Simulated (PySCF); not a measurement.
In(H)2(OH)(PH3) (H₆InOP), SMILES P.[InH2][OH] (of its parts, which are bonded in the computed structure), neutral, multiplicity 1. Atoms are numbered in the order given.

```xyz
9

In     0.2099     0.6362     0.3838
H      0.1137     0.3636     2.0885
H      1.4043     1.4360    -0.5621
O     -1.5457     0.4119    -0.6406
H     -2.2921     0.2694    -0.0487
P      0.1972    -1.9394    -0.7798
H     -0.1427    -1.7452    -2.1402
H     -0.9830    -2.6124    -0.3772
H      1.0232    -3.0909    -0.9426
```

Geometry optimised at PBE0-D3(BJ)/def2-SVP. The def2 effective core potentials stand for the cores of In; spin–orbit coupling is left out.

All values below come from M06-2X/def2-TZVPD run with PySCF.

Isolated molecule, no solvent.

| Item | Result |
|---|---|
| total energy | -610.21946 hartree |
| highest occupied level | -8.93 eV |
| lowest empty level | -0.20 eV |
| orbital gap | 8.73 eV |
| dipole moment | 0.569 e·Å |
| quadrupole, principal values (traceless, Buckingham form, about the centre of nuclear charge) | -9.86, 0.03, 9.83 D·Å |
| mean static polarisability | 74.4 bohr³ (11.02 Å³) |
| polarisability, principal values | 68.1, 70.1, 84.9 bohr³ |
